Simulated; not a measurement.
The numbers below are computed, except where a source is named.
The lawrencium ion Lr102+, 1 electrons, occupied as 1s1. Level of theory: Dirac Kohn-Sham, LB94 model potential, spin-unpolarised, spherical densities, finite nucleus; Fermi nuclear charge, rms radius 5.95 fm (estimated from 0.836 A^(1/3) + 0.57 fm) (a radial shooting solver on a logarithmic mesh with Libxc functionals).

Unscreened Slater integrals over Kohn-Sham orbitals (eV). Large and small components are both included. Empty in this configuration: 2p1/2.

| integral | value |
|---|---|
| F0(1s1/2,1s1/2) | 2332.8 |
| F0(1s1/2,2p1/2) | 1021.7 |
| G1(1s1/2,2p1/2) | 152.24 |
| F0(2p1/2,2p1/2) | 720.07 |

The calculation behind this needed 0.04 s on one thread (processor not recorded).
